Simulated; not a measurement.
`C[CH2][Ge][O]C` + `[NH2][Al]1[CH2][O]1` → `C[CH2][Ge][NH2]` + `C[O][Al]1[CH2][O]1`  (redistribution)

Program: an electronic-structure code. Geometries: PBE0-D4/def2-TZVP. ΔE: electronic, gas phase. CBS: MP2 limit from def2 TZ/QZ plus the TZ coupled-cluster correction, frozen cores. Functionals use def2-TZVPP. B3LYP here is the variant with VWN-RPA as its local correlation; programs differ in this. For Ge outer-core shells are correlated without core-valence functions, which leaves a few kJ/mol of doubt a bond. Scalar relativity is left out up to krypton. One conformer a species, not always the lowest.

`C[CH2][Ge][O]C`:

Cartesian coordinates in Å:
```
C 0.841 -1.026 1.326
C 0.096 -1.731 0.205
Ge -0.790 -0.620 -1.193
O -0.308 0.962 -0.508
C -0.680 2.174 -1.116
H 0.180 -0.365 1.889
H 1.282 -1.739 2.029
H 1.646 -0.399 0.936
H 0.758 -2.414 -0.347
H -0.696 -2.383 0.600
H -1.277 2.024 -2.026
H 0.217 2.742 -1.383
H -1.267 2.774 -0.414
```

`[NH2][Al]1[CH2][O]1`:

```xyz
8

N    -0.946    0.327    1.677
Al   -0.113    0.067    0.159
C     0.892   -0.481   -1.325
O     0.093    0.780   -1.374
H    -1.544    1.113    1.874
H    -0.894   -0.287    2.472
H     0.549   -1.219   -2.051
H     1.963   -0.299   -1.433
```

`C[CH2][Ge][NH2]`:

```xyz
11

C     0.394   -0.667    1.262
C     0.925   -0.173   -0.082
Ge    0.140    1.627   -0.513
N    -1.334    0.981   -1.361
H    -0.688   -0.819    1.235
H     0.850   -1.617    1.557
H     0.598    0.047    2.066
H     0.691   -0.886   -0.879
H     2.015   -0.079   -0.043
H    -1.529    0.005   -1.528
H    -2.061    1.582   -1.713
```

`C[O][Al]1[CH2][O]1`:

```xyz
10

C    -2.060   -0.688    0.625
O    -0.741   -0.837    0.193
Al    0.673   -0.082   -0.220
C     2.117    1.040   -0.625
O     2.242   -0.454   -0.741
H    -2.202   -1.215    1.573
H    -2.742   -1.121   -0.112
H    -2.331    0.363    0.770
H     2.249    1.541   -1.585
H     2.795    1.454    0.122
```

| level | ΔE (kJ/mol) | difference from CCSD(T)/CBS |
| --- | --- | --- |
| r2SCAN-D4 | -18.3 | 2.1 |
| PBE0-D4 | -18.8 | 1.6 |
| ωB97X-V | -18.0 | 2.4 |
| ωB97M-V | -18.2 | 2.2 |
| PBE | -15.2 | 5.2 |
| r2SCAN | -18.6 | 1.8 |
| PBE0 | -19.5 | 0.9 |
| B3LYP | -20.2 | 0.2 |
| HF/def2-TZVPP | -28.0 | -7.6 |
| MP2/def2-TZVPP | -22.2 | -1.8 |
| SCS-MP2/def2-TZVPP | -22.8 | -2.4 |
| CCSD/def2-TZVPP | -22.9 | -2.5 |
| HF/def2-QZVPP | -28.0 | -7.6 |
| MP2/def2-QZVPP | -21.8 | -1.4 |
| HF/CBS(def2) | -28.0 | -7.6 |
| CCSD/CBS(def2) | -22.1 | -1.7 |
| CCSD(T)/CBS | -20.4 | 0 |

Largest T1 diagnostic among the species: 0.014.

In def2-TZVPP, CCSD(T) changes the Hartree–Fock value by +6.9 kJ/mol (the triples alone add +1.8 kJ/mol) and MP2 changes it by +5.8 kJ/mol. From PBE to PBE0 (25 % exact exchange), in def2-TZVPP and without D4, ΔE moves by −4.2 kJ/mol.

CCSD(T)/CBS has its own doubt, a few kJ/mol and more with outer-core shells, so smaller differences from it don't rank the levels.

Wall-clock times of runs on species here (8 to 13 atoms): PBE0-D4/def2-TZVPP single point (4 runs), 1.6 to 7.5 s each on 2 to 4 threads, plus one NVIDIA H100 GPU for one of the runs; wB97X-V/def2-TZVPP single point (4 runs), 3.8 to 12 s each on 2 to 4 threads, plus one NVIDIA H100 GPU for one of the runs; B97M-V/def2-TZVPP single point (3 runs), 3.7 to 10 s each on 2 to 4 threads, plus one NVIDIA H100 GPU for one of the runs; MP2/def2-QZVPP single point (4 runs), 13 to 16 s each on 2 to 4 threads, plus one NVIDIA H100 GPU for one of the runs; PBE0-D4/def2-TZVP relaxation (4 runs), 26 to 70 s each on 2 to 4 threads, plus one NVIDIA H100 GPU for one of the runs; PBE0-D4/def2-TZVP vibrational analysis (3 runs), 84 s to 2.7 min each on 2 to 4 threads, plus one NVIDIA H100 GPU for one of the runs. They ran on various AMD EPYC, Arm Neoverse and Intel Xeon processors. The hosts and some GPUs were shared, and the program was a development build.
